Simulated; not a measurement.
All-electron atom: the fluorine ion F2+ in [He] 2s2 2p3. Method: scalar-relativistic Kohn-Sham, PBE, spin-polarised, spherical densities, finite nucleus; open shells are filled with parallel spins first; Fermi nuclear charge, rms radius 2.8976 fm; computed with a radial shooting solver on a logarithmic mesh with Libxc functionals.

Unscreened Slater integrals over Kohn-Sham orbitals (hartree). They are taken over the spin-up orbitals.

\begin{tabular}{lr}
integral & value \\ \hline
F0(2p,2p) & 1.0426 \\
F2(2p,2p) & 0.48017 \\
F0(2p,2s) & 1.0144 \\
G1(2p,2s) & 0.61435 \\
F0(2p,1s) & 1.4691 \\
G1(2p,1s) & 0.18239 \\
F0(2s,2s) & 0.99761 \\
F0(2s,1s) & 1.4090 \\
G0(2s,1s) & 0.11185 \\
F0(1s,1s) & 5.3391 \\
\end{tabular}

Derived for the open shells (J is the average intra-shell exchange parameter used in DFT+U). 2p: J = F2/5 = 0.09603 hartree.

Cost: the run behind this took 0.1 s of wall time on one thread (processor not recorded).
